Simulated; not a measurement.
Cr I, 24 electrons, occupied as [Ar] 3d5 4s1.

Calculated with a radial shooting solver on a logarithmic mesh with Libxc functionals: Dirac Kohn-Sham, exchange-only LDA, spin-unpolarised, spherical densities, point nucleus; open shells fill j = l - 1/2 first.

Energy parts (eV):
total: -28477.002
kinetic: 28834.945
electron-nucleus: -68150.891
Hartree: 12049.755
exchange: -1210.811

Orbitals (lengths in bohr, moments of r in powers of bohr; r(max) is where P^2 peaks):
orbital  occ.  eigenvalue (eV)   r(max)  small-component weight
1s1/2       2        -5863.498  0.04168                7.39e-03
2s1/2       2        -663.8760   0.2441                1.32e-03
2p1/2       2        -564.4220   0.1961                1.31e-03
2p3/2       4        -555.8015   0.1985                1.29e-03
3s1/2       2         -72.4105   0.7772                2.81e-04
3p1/2       2         -44.8985   0.7927                2.44e-04
3p3/2       4         -43.8728   0.7998                2.40e-04
3d3/2       4          -2.1300   0.8344                1.24e-04
3d5/2       1          -2.0535   0.8374                1.23e-04
4s1/2       1          -3.3706    2.758                2.20e-05
4p1/2       0          -0.5054    4.102                8.10e-06
4p3/2       0          -0.4841    4.153                7.89e-06

The highest occupied level is 3d5/2 at -2.053 eV. Summed over all electrons, <r^2> = 41.10 bohr^2, which gives a Langevin (diamagnetic) susceptibility term of -32.5 x 10^-6 cm^3/mol. The density falls to 0.001 e/bohr^3 at r = 4.53 bohr.

The calculation behind this took 0.18 s of wall time on one thread (processor not recorded).
